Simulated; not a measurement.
# Abstraction of Cl: C2H5Cl2In + GeH(CH3)Cl → C2H5ClIn + GeH(CH3)Cl2

Gas-phase species: C2H5Cl2In `C[CH2][In]([Cl])[Cl]`, singlet; GeH(CH3)Cl, doublet; C2H5ClIn `C[CH2][In][Cl]`, doublet; GeH(CH3)Cl2, singlet. A radical takes Cl: the energy is the difference in strength between the In–Cl bond broken and the Ge–Cl bond made.

Shapes, held fixed at every level: PBE0-D4/def2-TZVP. Flexible molecules stand in one conformer, not always the lowest. Programs: an electronic-structure code. Electronic energies: no zero-point or thermal term.

```tsv
level	kind	ΔE (kJ/mol)	less CCSD(T)/def2-TZVPP
MP2/def2-TZVPP	perturbation theory	-34.2	+2.8
HF/def2-TZVPP	Hartree–Fock	-26.6	+10.4
PBE-D4/def2-TZVPP	GGA	-42.7	-5.7
B3LYP-D4/def2-TZVPP	global hybrid	-46.2	-9.2
PBE0-D4/def2-TZVPP	global hybrid	-38.9	-1.9
wB97X-V/def2-TZVPP	range-separated hybrid	-32.1	+4.9
CCSD/def2-TZVPP	coupled cluster or CI	-36.9	+0.1
CCSD(T)/def2-TZVPP	coupled cluster or CI	-37.0	0.0
```

The highest level, CCSD(T)/def2-TZVPP, gives ΔE = -37.0 kJ/mol; the levels span -46.2 to -26.6. The column of differences is taken from that level and isn't an error. No measured value is set beside it here. Spin contamination: C2H5ClIn (⟨S²⟩ up to 0.80). Open shells run unrestricted. For atoms past krypton def2 sets carry core potentials with scalar relativity. Relativity is left out for Ge. Outer-core shells of Ge, In are correlated, in sets that cover them unevenly.

Time and hardware: 22 timed runs behind this (inputs of 7 to 10 atoms) needed 0.8 s to 2.4 min of wall time each (median 12 s), on 2 to 4 threads of AMD EPYC 7R13 or AMD EPYC 9R45 (where recorded), plus one NVIDIA H100 GPU for 2 of the runs. Some hosts and some GPUs were shared with other jobs. The program was a development build.
